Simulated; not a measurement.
`[CH3][Al]([CH3])[CH2]O` + H₂O → `[CH3][Al]([CH3])[OH]` + CH₃OH at 700 K and 1 bar (formal hydrolysis of the Al–C bond).

Program: an electronic-structure code. Geometries: PBE0-D4/def2-TZVP. ΔE: electronic, gas phase. CCSD(T)/CBS is the MP2 limit (def2-TZVPP, def2-QZVPP) plus CCSD(T) − MP2 in def2-TZVPP, frozen cores. This one scheme is used for every species. One conformer a species, not always the lowest.

```
                 species  CCSD(T)/CBS energy (Eh)  H − E (kJ/mol)  S (J/(mol·K))
`[CH3][Al]([CH3])[CH2]O`               -436.76167           392.6          555.0
                     H₂O                -76.37941            80.5          218.4
  `[CH3][Al]([CH3])[OH]`               -397.58789           303.0          485.0
                   CH₃OH               -115.61712           170.8          288.5
```

H − E and S are ideal-gas, rigid-rotor, harmonic terms from PBE0-D4/def2-TZVP, for one conformer and one mirror image of each species. 1 Eh = 2625.50 kJ/mol, R = 8.31446 J/(mol·K).

Problem. By hand: ΔE, ΔH, ΔS and ΔG.

Solution. ΔE = (-397.58789) + (-115.61712) − (-436.76167) − (-76.37941) = -0.06393 Eh = -167.8 kJ/mol. Δ(H − E) = 303.0 + 170.8 − 392.6 − 80.5 = 0.7, so ΔH = -167.1 kJ/mol. ΔS = 485.0 + 288.5 − 555.0 − 218.4 = 0.1 J/(mol·K). ΔG = -167.1 − 700 × (0.1)/1000 = -167.2 kJ/mol.

Problem. By hand: the equilibrium constant, and the temperature at which ΔG would vanish if ΔH and ΔS stayed fixed.

Solution. log₁₀ K = −ΔG/(RT ln 10) = 12.5. ΔH and −TΔS have one sign here, so there is no such temperature. One of them is within its doubt of zero, so this could turn.

The number of gas molecules stays the same, so ΔS is small and ΔH decides. A doubt of 5 kJ/mol in ΔE shifts log₁₀ K by 0.4 here. Other conformers and mirror images would add mixing entropy, several J/(mol·K) or more a flexible species. Modes under 60 cm⁻¹, often nearly free rotors, make the harmonic entropy too high. These are equilibria of isolated gas molecules and say nothing of rates. Largest T1 diagnostic: 0.011 (customary marks: 0.02 for closed shells, 0.045 for open ones).

Wall times of runs on species here (3 to 14 atoms): PBE0-D4/def2-TZVPP single point (4 runs), 0.2 to 6.5 s each on 2 to 4 threads; MP2/def2-QZVPP single point (2 runs), 36 to 44 s each on 2 to 4 threads; CCSD(T)/def2-QZVPP single point (2 runs), 1.4 to 87 s each on 2 threads; PBE0-D4/def2-TZVP relaxation (4 runs), 0.8 s to 1.9 min each on 2 to 4 threads; CCSD(T)/def2-TZVPP single point (4 runs), 0.3 s to 3.5 min each on 2 to 4 threads; PBE0-D4/def2-TZVP vibrational analysis (4 runs), 0.8 s to 4.7 min each on 2 to 4 threads. The processor was Intel Xeon Platinum 8259CL (where recorded). Some hosts were shared with other jobs. The program was a development build.
